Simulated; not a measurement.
A set of 12 reactions (redistribution), with CCSD(T)/CBS values in kJ/mol:

```csv
reaction,ΔE
`C[SiH](N)[SeH]` + `[SiH3]NCS` → `C[SiH](S)[SeH]` + `NCN[SiH3]`,3.9
`B[Se][SiH2]Cl` + `[CH3][AlH][O][SiH2]C` → `[BH2][AlH][O][SiH2]C` + `C[Se][SiH2]Cl`,169.0
`C[Si](F)(Cl)C#N` + `CC1OB1O` → `C[Si](C)(F)C#N` + `OB1OC1Cl`,114.2
`C[S][Zn][CH](C)C` + `[OH][AlH][SH]` → `C[S][Zn][SH]` + `C[CH](C)[AlH][OH]`,3.9
`OC[SiH](F)S` + `CN[SiH](C)O` → `OC[SiH](O)F` + `CN[SiH](C)S`,-3.1
`BBC` + `F[SiH]([SiH3])Cl` → `CBBF` + `[SiH3][SiH2]Cl`,8.5
`C[Si](C)(N)F` + `[NH]=[V]([NH2])([F])[F]` → `C[Si](C)(N)N` + `[NH]=[V]([F])([F])[F]`,59.5
`[SiH3]CS` + `CCOBF` → `CC[SiH2]CS` + `OBF`,-75.4
`C[O][Al]([OH])[O][SiH3]` + `CB(O)[SiH3]` → `C[O][Al]([CH3])[OH]` + `OB([SiH3])O[SiH3]`,22.5
`S[SiH2]Cl` + `O[CH2][Zn][F]` → `OC[SiH](S)Cl` + `[F][ZnH]`,-32.9
`COB(C)[SeH]` + `Cl[B](Cl)[GeH3]` → `C[B]([GeH3])[SeH]` + `COB(Cl)Cl`,-10.6
`[OH][GeH2][SnH3]` + `[F][GeH3]` → `[OH][GeH2][F]` + `[GeH3][SnH3]`,-32.0
```

Computed with an electronic-structure code on PBE0-D4/def2-TZVP structures; ΔE is electronic, products minus reactants. CCSD(T)/CBS is the MP2 limit (def2-TZVPP, def2-QZVPP) plus CCSD(T) − MP2 in def2-TZVPP, frozen cores. This one scheme is used for every species. DFT in def2-TZVPP. Elements past krypton have def2 core potentials. For Ge, Se, Sn, V outer-core shells are correlated without core-valence functions, which leaves a few kJ/mol of doubt a bond. Scalar relativity is left out up to krypton. Each species was taken in one conformer, which may not be the lowest.

Question: Give the mean, mean absolute and largest difference (level minus CCSD(T)/CBS, kJ/mol) for: PBE-D4, r2SCAN-D4, ωB97X-V, ωB97M-V, PBE, r2SCAN, PBE0, MP2/def2-TZVPP, SCS-MP2/def2-TZVPP, HF/def2-QZVPP, MP2/def2-QZVPP, SCS-MP2/def2-QZVPP, HF/CBS(def2), MP2/CBS(def2). (Best estimate.)

Answer: Computed: 
```json
{"level": "PBE-D4", "mean": "-2.5", "mean absolute": "5.7", "largest": "-15.7"}
{"level": "r2SCAN-D4", "mean": "-0.1", "mean absolute": "3.3", "largest": "-13.2"}
{"level": "ωB97X-V", "mean": "-2.0", "mean absolute": "3.9", "largest": "-12.6"}
{"level": "ωB97M-V", "mean": "-1.5", "mean absolute": "2.7", "largest": "-9.1"}
{"level": "PBE", "mean": "-1.4", "mean absolute": "6.7", "largest": "-14.3"}
{"level": "r2SCAN", "mean": "0.2", "mean absolute": "3.5", "largest": "-12.6"}
{"level": "PBE0", "mean": "-1.8", "mean absolute": "4.1", "largest": "-9.7"}
{"level": "MP2/def2-TZVPP", "mean": "0.4", "mean absolute": "3.3", "largest": "9.6"}
{"level": "SCS-MP2/def2-TZVPP", "mean": "0.5", "mean absolute": "2.7", "largest": "-7.9"}
{"level": "HF/def2-QZVPP", "mean": "0.2", "mean absolute": "7.3", "largest": "23.2"}
{"level": "MP2/def2-QZVPP", "mean": "0.8", "mean absolute": "2.8", "largest": "8.5"}
{"level": "SCS-MP2/def2-QZVPP", "mean": "0.8", "mean absolute": "2.2", "largest": "-6.6"}
{"level": "HF/CBS(def2)", "mean": "0.3", "mean absolute": "7.4", "largest": "23.3"}
{"level": "MP2/CBS(def2)", "mean": "0.9", "mean absolute": "2.9", "largest": "9.5"}
```

The largest T1 diagnostic in the set is 0.030, for `[NH]=[V]([NH2])([F])[F]` (customary mark 0.02).

CCSD(T)/CBS is a level of theory with its own doubt, and the functionals carry their triple-zeta basis error, so these figures describe this set and don't rank the functionals.

Wall-clock times of runs on species here (3 to 16 atoms): PBE-D4/def2-TZVPP single point (48 runs), 0.86 to 3.7 s each on 2 to 4 threads, plus one NVIDIA H100 GPU for 3 of the runs; r2SCAN-D4/def2-TZVPP single point (48 runs), 1.5 to 7.5 s each on 2 to 4 threads, plus one NVIDIA H100 GPU for 3 of the runs; wB97X-V/def2-TZVPP single point (48 runs), 2 to 12 s each on 2 to 4 threads, plus one NVIDIA H100 GPU for 3 of the runs; MP2/def2-QZVPP single point (42 runs), 3.4 to 54 s each on 2 to 4 threads, plus one NVIDIA H100 GPU for 3 of the runs; CCSD(T)/def2-QZVPP single point (2 runs), 3.1 to 80 s each on 2 threads, plus one NVIDIA H100 GPU for one of the runs; CCSD(T)/def2-TZVPP single point (44 runs), 2.6 s to 14 min each on 2 to 4 threads, plus one NVIDIA H100 GPU for 4 of the runs. They ran on various AMD EPYC, Arm Neoverse and Intel Xeon processors (where recorded). Some hosts and some GPUs were shared, so the times are rough. The program was a development build.
